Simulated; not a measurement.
Gas-phase electronic energies from the program, PBE0-D4/def2-TZVP geometries. CBS: MP2 limit from def2 TZ/QZ plus the TZ coupled-cluster correction, frozen cores. DFT in def2-TZVPP. B3LYP here is the variant with VWN-RPA as its local correlation; programs differ in this. HSE06 is defined as in plane-wave codes. One conformer a species, not always the lowest.

`O[SiH]1BO1` + `BCB(B)F` → `B[SiH]1BO1` + `BCB(O)F`  (redistribution)

```csv
level,ΔE (kJ/mol),difference from CCSD(T)/CBS
LDA (SPW92),-90.4,-28.2
PBE-D4,-81.7,-19.5
revPBE-D4,-79.3,-17.1
r2SCAN-D4,-75.8,-13.6
PBE0-D4,-73.8,-11.6
B3LYP-D4,-67.0,-4.8
r2SCANh-D4,-73.7,-11.5
HSE06-D4,-74.4,-12.2
BHLYP-D4,-59.1,3.1
CAM-B3LYP-D4,-60.4,1.8
ωB97X-V,-57.9,4.3
ωB97M-V,-62.5,-0.3
B2PLYP,-63.7,-1.5
PBE-QIDH,-66.0,-3.8
PBE,-81.4,-19.2
revPBE,-78.4,-16.2
r2SCAN,-75.8,-13.6
PBE0,-73.5,-11.3
B3LYP,-66.5,-4.3
r2SCANh,-73.6,-11.4
r2SCAN0,-70.6,-8.4
HSE06,-74.2,-12.0
BHLYP,-58.5,3.7
CAM-B3LYP,-60.2,2.0
LC-ωPBE,-58.8,3.4
RPA@PBE/def2-TZVPP,-65.6,-3.4
HF/def2-SVP,-80.7,-18.5
MP2/def2-SVP,-95.2,-33.0
CCSD/def2-SVP,-96.1,-33.9
CCSD(T)/def2-SVP,-100.6,-38.4
HF/def2-TZVPP,-48.1,14.1
SCS-MP2/def2-TZVPP,-55.7,6.5
CCSD/def2-TZVPP,-61.0,1.2
CCSD(T)/def2-TZVPP,-65.8,-3.6
HF/def2-QZVPP,-46.9,15.3
MP2/def2-QZVPP,-57.5,4.7
SCS-MP2/def2-QZVPP,-53.5,8.7
HF/CBS(def2),-46.8,15.4
MP2/CBS(def2),-56.4,5.8
CCSD/CBS(def2),-57.5,4.7
CCSD(T)/CBS,-62.2,0
```

(1) What do rigid-rotor, harmonic-oscillator terms from PBE0-D4/def2-TZVP frequencies (298.15 K, 1 bar) make of the CCSD(T)/CBS value? (Best estimate.)

Largest T1 diagnostic among the species: 0.021, so the coupled-cluster value is less sure than usual.

## Answers

(1) Computed: ΔZPE = +4.3 kJ/mol, ΔH = -59.0 kJ/mol, ΔS = -2 J/(mol·K), ΔG = -58.3 kJ/mol. Modes under 50 cm⁻¹ make the entropy rough.

From r2SCAN to r2SCAN0 (25 % exact exchange), in def2-TZVPP and without D4, ΔE moves by +5.2 kJ/mol. In def2-TZVPP, CCSD(T) changes the Hartree–Fock value by −17.7 kJ/mol (the triples alone add −4.8 kJ/mol) and MP2 changes it by −11.8 kJ/mol. Leaving LDA and LC-ωPBE aside and taking each functional with its dispersion term where it has one, the values spread over 23.8 kJ/mol, from PBE-D4 to ωB97X-V. LDA lies −9.0 kJ/mol from PBE without D4.

CCSD(T)/CBS has its own doubt, a few kJ/mol and more with outer-core shells, so smaller differences from it don't rank the levels.

Wall-clock times of runs on species here (7 to 11 atoms): revPBE-D4/def2-TZVPP single point (4 runs), 1.5 to 3 s each; PBE0-D4/def2-TZVPP single point (4 runs), 2.1 to 4 s each; CAM-B3LYP-D4/def2-TZVPP single point (4 runs), 2.5 to 4.4 s each; wB97X-V/def2-TZVPP single point (4 runs), 5.5 to 12 s each; MP2/def2-QZVPP single point (4 runs), 12 to 34 s each; PBE0-D4/def2-TZVP vibrational analysis (4 runs), 72 s to 3.6 min each. They ran on 2 threads of Arm Neoverse V1 or Intel Xeon Platinum 8581C. The hosts were shared with other jobs. The program was a development build.
